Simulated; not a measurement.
The nuclear charge of the californium ion Cf+ is varied continuously with 97 electrons held in [Rn] 5f10 7s1. All-electron calculation, scalar-relativistic Kohn-Sham, BLYP, spin-polarised, spherical densities, finite nucleus; open shells are filled with parallel spins first (spin-orbit coupling, left out, can overturn this in heavy ions); Fermi nuclear charge, rms radius 5.84 fm (estimated from 0.836 A^(1/3) + 0.57 fm). Program: a radial shooting solver on a logarithmic mesh with Libxc functionals. By the Hellmann-Feynman theorem dE/dZ = E(electron-nucleus)/Z, the electronic potential at the nucleus (averaged over a nucleus of fixed radius). The scalar-relativistic energy here is not variational (the density holds large components alone), so the two differ by a part that grows with Z.

Z	E (hartree)	E(electron-nucleus)/Z (hartree)	HOMO	e(HOMO) (eV)	<r> HOMO (bohr)
97.25	-32263.9790	-848.480	5f	-0.737	1.385
97.5	-32479.6992	-852.350	5f	-3.242	1.302
97.75	-32696.4211	-856.224	5f	-6.095	1.252
98	-32914.1467	-860.106	5f	-9.194	1.215
98.25	-33132.8784	-863.998	7s	-11.593	3.415
98.5	-33352.6195	-867.900	7s	-13.582	3.306
98.75	-33573.3729	-871.815	7s	-15.657	3.207
99	-33795.1420	-875.742	7s	-17.811	3.118

The central difference of E at Z = 98 is -872.915 hartree, to compare with the third column; the second derivative is -16.1 hartree. No converged solution with all levels bound was reached at Z = 97.

Cost: 9 timed runs behind this (1 unconverged or failed) lasted 0.34 to 3.5 s of wall time each (median 0.35 s), on one thread (processor not recorded).
